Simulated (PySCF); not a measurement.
PySCF job for C₅H₆O₂, SMILES C1(COC=1)CC=O, PBE0-D3(BJ)/def2-SVP. Coordinates come from a PBE0-D3(BJ)/def2-SVP optimisation. This is a generated structure with no PubChem entry under its InChIKey; it may be hypothetical. One conformer was computed; it need not be the lowest.

```python
import numpy as np
from pyscf import gto, scf, dft, df
from pyscf.hessian import thermo

mol = gto.M(
    atom='''
    O     2.69376971    0.64468955   -0.77779816
    C     1.92674114   -0.12116838   -0.26365684
    C     0.95247950    0.24326346    0.83724658
    C    -0.44192360   -0.02968263    0.41871457
    C    -1.42012320   -0.92106090    0.66211051
    O    -2.36221207   -0.45054781   -0.21289609
    C    -1.39710623    0.56948647   -0.58418645
    H     1.85762346   -1.19148848   -0.59496021
    H     1.19203913   -0.37575697    1.71906037
    H     1.11519822    1.30063108    1.10050503
    H    -1.61758524   -1.79060763    1.29414950
    H    -1.78922403    1.57493612   -0.36502283
    H    -1.13091812    0.48412360   -1.64954815
    ''',
    basis='def2-SVP',
    charge=0,
    spin=0,
    max_memory=1600,
    verbose=3,
)
mf = dft.RKS(mol, xc='pbe0').density_fit(auxbasis='def2-universal-jkfit')
mf.disp = 'd3bj'
mf.grids.level = 3
mf.conv_tol = 1e-11
mf.max_cycle = 100
mf.kernel()

# [left out here: the lines that compute and print the analytic Hessian (its translational invariance restored by hand, since the grid's response is missing), thermochemistry and intensities]
```

Log of the run:

```
converged SCF energy = -343.868275424406

WARN: DFTD3 does not support analytical Hessian, using finite difference


WARN: Mole.unit (angstrom) is changed to Bohr

Mode                                 0                   1                   2
Irrep
Freq [cm^-1]                       44.9008             66.0112            166.6686
Reduced mass [au]                   6.2223              3.0861              2.8609
Force const [Dyne/A]                0.0074              0.0079              0.0468
Char temp [K]                      64.6023             94.9754            239.7990
Normal mode                   x     y     z       x     y     z       x     y     z
       0   O                -0.16  0.01 -0.10   -0.02  0.09  0.02    0.01 -0.04  0.02
       1   C                -0.01 -0.03  0.07    0.01  0.02 -0.04   -0.13  0.03 -0.09
       2   C                 0.01 -0.01  0.08    0.02 -0.10  0.01    0.01  0.01  0.04
       3   C                 0.02  0.00  0.04    0.01 -0.06 -0.01   -0.02  0.07  0.10
       4   C                 0.01 -0.00 -0.02   -0.07  0.06  0.08    0.01  0.01  0.03
       5   O                 0.05  0.01 -0.06   -0.02  0.05  0.02    0.06 -0.05 -0.06
       6   C                 0.07  0.02  0.00    0.07 -0.07 -0.08    0.04 -0.01  0.00
       7   H                 0.11 -0.08  0.21    0.04  0.05 -0.13   -0.37  0.11 -0.29
       8   H                -0.01 -0.01  0.09    0.02 -0.18 -0.05    0.06 -0.07 -0.03
       9   H                 0.01 -0.01  0.06    0.02 -0.12  0.11    0.08 -0.02  0.11
      10   H                -0.02 -0.01 -0.05   -0.15  0.14  0.17    0.01  0.00  0.01
      11   H                 0.06  0.02 -0.00    0.16 -0.02 -0.18   -0.03 -0.02 -0.07
      12   H                 0.13  0.03  0.01    0.07 -0.21 -0.07    0.15 -0.02  0.03
Mode                                 3                   4                   5
Irrep
Freq [cm^-1]                      309.9593            390.0008            458.0133
Reduced mass [au]                   2.6654              3.7507              1.8155
Force const [Dyne/A]                0.1509              0.3361              0.2244
Char temp [K]                     445.9624            561.1243            658.9792
Normal mode                   x     y     z       x     y     z       x     y     z
       0   O                 0.03 -0.01 -0.02   -0.04 -0.03  0.03    0.03  0.01 -0.03
       1   C                -0.01  0.04 -0.02   -0.10  0.03  0.02    0.04  0.00 -0.00
       2   C                -0.02  0.08 -0.03   -0.01  0.04  0.04    0.01 -0.01 -0.00
       3   C                -0.00 -0.12  0.06    0.06 -0.04 -0.10   -0.06  0.07  0.11
       4   C                -0.08 -0.06  0.00    0.09 -0.04 -0.06   -0.00 -0.05 -0.06
       5   O                -0.01  0.05 -0.02   -0.00  0.06  0.09   -0.05  0.04  0.04
       6   C                 0.09 -0.02  0.06    0.03 -0.02 -0.05   -0.00 -0.03 -0.02
       7   H                -0.05  0.03  0.01   -0.28  0.07 -0.08    0.12 -0.02  0.06
       8   H                 0.14  0.29  0.07   -0.05  0.03  0.05    0.03 -0.05 -0.04
       9   H                -0.17  0.15 -0.23   -0.07  0.04  0.05    0.06 -0.03  0.05
      10   H                -0.19 -0.07 -0.04    0.14 -0.08 -0.10    0.10 -0.26 -0.31
      11   H                 0.18  0.01  0.08    0.13  0.03 -0.12   -0.01  0.05 -0.39
      12   H                 0.13 -0.00  0.06   -0.05 -0.15 -0.06    0.17 -0.35  0.05
Mode                                 6                   7                   8
Irrep
Freq [cm^-1]                      477.9135            693.8109            847.8506
Reduced mass [au]                   2.9124              2.4612              1.9761
Force const [Dyne/A]                0.3919              0.6980              0.8369
Char temp [K]                     687.6111            998.2394           1219.8683
Normal mode                   x     y     z       x     y     z       x     y     z
       0   O                 0.09 -0.04 -0.11   -0.01  0.02 -0.01   -0.04 -0.02  0.05
       1   C                 0.02  0.12  0.04    0.04 -0.03 -0.01   -0.06  0.01  0.01
       2   C                -0.01  0.01  0.10    0.13  0.00  0.12    0.11  0.09 -0.07
       3   C                 0.00 -0.03 -0.02    0.04 -0.01  0.02    0.04 -0.01  0.01
       4   C                -0.03 -0.00 -0.01   -0.04  0.02 -0.05   -0.02  0.00 -0.04
       5   O                -0.03 -0.01 -0.01   -0.07 -0.01 -0.02   -0.05  0.00 -0.02
       6   C                -0.02 -0.01 -0.00   -0.07 -0.02 -0.03   -0.01 -0.05  0.02
       7   H                -0.11  0.10  0.11   -0.17  0.06 -0.26    0.08 -0.08  0.29
       8   H                -0.03 -0.23 -0.06    0.15  0.25  0.28    0.28 -0.23 -0.33
       9   H                -0.09 -0.05  0.42    0.15  0.07 -0.17    0.26 -0.00  0.20
      10   H                -0.07  0.03  0.03   -0.09  0.03 -0.04   -0.11  0.04 -0.01
      11   H                -0.01 -0.02  0.05   -0.09 -0.03 -0.01    0.02 -0.05  0.07
[...]
       1   C                -0.01 -0.00 -0.02   -0.04  0.04  0.05   -0.00  0.01  0.01
       2   C                 0.08 -0.00 -0.01    0.03  0.01 -0.04    0.06  0.03  0.07
       3   C                -0.09 -0.01 -0.03   -0.01  0.00 -0.00   -0.02  0.01 -0.01
       4   C                -0.11  0.02 -0.07   -0.00 -0.00 -0.00   -0.03 -0.01 -0.01
       5   O                 0.09 -0.01  0.05    0.00 -0.00  0.00    0.02 -0.00  0.01
       6   C                -0.04 -0.01 -0.01    0.00  0.00  0.00   -0.00 -0.00 -0.00
       7   H                -0.07 -0.05  0.13    0.61  0.21 -0.55    0.17  0.06 -0.19
       8   H                -0.06  0.13  0.13    0.03  0.18  0.08   -0.12 -0.52 -0.28
       9   H                -0.08 -0.02  0.17   -0.06 -0.05  0.27   -0.31  0.22 -0.52
      10   H                 0.37  0.07  0.14    0.00  0.00  0.01    0.06  0.00  0.03
      11   H                 0.18  0.02  0.19    0.00 -0.00  0.01    0.03 -0.00  0.06
      12   H                 0.23 -0.08  0.07    0.00 -0.01  0.00    0.03 -0.04  0.01
Mode                                24                  25                  26
Irrep
Freq [cm^-1]                     1460.6684           1746.9092           1887.7081
Reduced mass [au]                   1.1612              7.2653             10.4593
Force const [Dyne/A]                1.4597             13.0630             21.9596
Char temp [K]                    2101.5766           2513.4134           2715.9917
Normal mode                   x     y     z       x     y     z       x     y     z
       0   O                -0.00 -0.00  0.00    0.01  0.01 -0.00   -0.10 -0.10  0.07
       1   C                -0.00  0.00  0.00   -0.01 -0.01  0.01    0.15  0.13 -0.10
       2   C                 0.01  0.00  0.00    0.05  0.02  0.01   -0.01 -0.01  0.01
       3   C                -0.01  0.01 -0.01   -0.19 -0.12  0.01   -0.01 -0.01  0.00
       4   C                -0.03  0.01 -0.03    0.13  0.09 -0.01    0.00  0.00 -0.00
       5   O                 0.02 -0.01  0.02    0.00  0.00 -0.00    0.00 -0.00  0.00
       6   C                 0.00 -0.07  0.06    0.02 -0.00  0.01    0.00  0.00  0.00
       7   H                 0.01  0.00 -0.01   -0.01 -0.01  0.00   -0.06  0.07  0.09
       8   H                 0.01 -0.01 -0.01   -0.03 -0.02  0.01   -0.03  0.01  0.02
       9   H                -0.01  0.01 -0.01    0.05  0.02  0.01    0.05  0.00 -0.03
      10   H                 0.07  0.02  0.01   -0.11  0.11 -0.15   -0.00  0.01 -0.01
      11   H                 0.18  0.16 -0.60   -0.05 -0.02 -0.03   -0.00 -0.00  0.00
      12   H                -0.12  0.64 -0.04   -0.07 -0.00 -0.01   -0.00 -0.00 -0.00
Mode                                27                  28                  29
Irrep
Freq [cm^-1]                     2906.3033           3058.3355           3086.2734
Reduced mass [au]                   1.0861              1.0606              1.0579
Force const [Dyne/A]                5.4050              5.8447              5.9367
Char temp [K]                    4181.5234           4400.2638           4440.4602
Normal mode                   x     y     z       x     y     z       x     y     z
       0   O                -0.00  0.00  0.00    0.00 -0.00  0.00    0.00  0.00 -0.00
       1   C                -0.00 -0.08 -0.03    0.00 -0.00 -0.00   -0.00 -0.00  0.00
       2   C                -0.00  0.00 -0.00    0.02  0.01  0.06   -0.00  0.00 -0.00
       3   C                -0.00  0.00 -0.00   -0.00 -0.00  0.00   -0.00  0.00 -0.00
       4   C                -0.00  0.00 -0.00   -0.00  0.00 -0.00   -0.00  0.00 -0.00
       5   O                 0.00 -0.00  0.00    0.00 -0.00  0.00    0.00 -0.00  0.00
       6   C                 0.00  0.00  0.00   -0.00 -0.00  0.00    0.01 -0.05  0.05
       7   H                 0.04  0.91  0.29   -0.00  0.01  0.01   -0.00 -0.00 -0.00
       8   H                 0.01 -0.02  0.02   -0.16  0.43 -0.61    0.01 -0.02  0.02
       9   H                -0.01 -0.01 -0.00   -0.08 -0.57 -0.13    0.00  0.01  0.00
      10   H                 0.00 -0.00 -0.00    0.00  0.00  0.00    0.00  0.02 -0.01
      11   H                -0.00 -0.00  0.00   -0.01  0.02  0.01   -0.24  0.61  0.15
      12   H                 0.00 -0.00 -0.00    0.01 -0.00 -0.02    0.17 -0.07 -0.67
Mode                                30                  31                  32
Irrep
Freq [cm^-1]                     3130.8668           3160.6244           3242.0100
Reduced mass [au]                   1.1060              1.1125              1.1043
Force const [Dyne/A]                6.3876              6.5480              6.8388
Char temp [K]                    4504.6203           4547.4348           4664.5306
Normal mode                   x     y     z       x     y     z       x     y     z
       0   O                 0.00  0.00 -0.00   -0.00 -0.00  0.00    0.00  0.00  0.00
       1   C                -0.00 -0.00  0.00    0.00 -0.00 -0.00   -0.00 -0.00  0.00
       2   C                 0.00 -0.09  0.02   -0.00  0.00 -0.00   -0.00  0.00 -0.00
       3   C                -0.00 -0.00  0.00   -0.00 -0.00 -0.00    0.01  0.01 -0.00
       4   C                 0.00 -0.00  0.00    0.00 -0.00 -0.00   -0.02 -0.07  0.05
       5   O                -0.00  0.00 -0.00   -0.00  0.00  0.00   -0.00  0.00 -0.00
       6   C                -0.00 -0.00  0.00    0.03 -0.06 -0.06   -0.00  0.00 -0.00
       7   H                -0.00  0.03  0.01   -0.00  0.00  0.00    0.00  0.00 -0.00
       8   H                -0.12  0.32 -0.46    0.00 -0.00  0.00   -0.00 -0.00  0.00
       9   H                 0.11  0.72  0.18    0.00 -0.00 -0.00   -0.00 -0.00 -0.00
      10   H                 0.00  0.01 -0.00    0.00 -0.00 -0.00    0.18  0.75 -0.55
      11   H                -0.00  0.01  0.00   -0.25  0.62  0.13    0.00 -0.01 -0.00
      12   H                 0.00 -0.00 -0.00   -0.15  0.05  0.64   -0.00 -0.00  0.01
temperature 298.1500 [K]
pressure 101325.00 [Pa]
Rotational constants [GHz] 7.90438 1.43581 1.32589
Symmetry number 1
Zero-point energy (ZPE) 0.10120 [Eh]   265702.880 [J/mol]
                           tot       elec      trans        rot        vib
Entropy [J/mol/K]       352.214      0.000    165.941    114.891     71.382
Cv [J/mol/K]             96.751      0.000     12.472     12.472     71.808
Cp [J/mol/K]            105.066      0.000     20.786     12.472     71.808
Internal energy [J/mol]                      3718.434   3718.434 276326.756
Internal energy [Eh]   -343.76020  -343.86828
Enthalpy [J/mol]                             6197.391   3718.434 276326.756
Enthalpy [Eh]          -343.75925
Gibbs free energy [J/mol]                  -43277.907 -30536.311 255044.155
Gibbs free energy [Eh] -343.79925
mode   freq/cm-1   IR/(km/mol)
   1       44.90         5.582
   2       66.01         2.905
   3      166.67         1.701
   4      309.96         1.912
   5      390.00         1.851
   6      458.01        31.742
   7      477.91        24.142
   8      693.81         0.759
   9      847.85         0.791
  10      888.75         6.735
  11      935.79        45.861
  12      981.47        16.303
  13      996.46        14.017
  14     1020.22        36.625
  15     1075.32        11.768
  16     1096.64        76.584
  17     1123.73         4.595
  18     1169.11        14.762
  19     1233.22         8.836
  20     1263.08         7.778
  21     1325.32         3.153
  22     1350.61        37.706
  23     1407.29         7.663
  24     1420.23        10.850
  25     1460.67         6.349
  26     1746.91         6.763
  27     1887.71       229.307
  28     2906.30        95.570
  29     3058.34        10.406
  30     3086.27        15.617
  31     3130.87         5.456
  32     3160.62         8.065
  33     3242.01         3.309
max |gradient| / (hartree/bohr): 4.5489026015201316e-05
APT charges: [-0.6371  0.7633 -0.0607 -0.1264  0.4213 -0.6726  0.2486 -0.0615  0.0173
 -0.0053  0.0814  0.0138  0.0179]
```

Self-consistency was reached.

Cost: roughly 4 core-minutes.
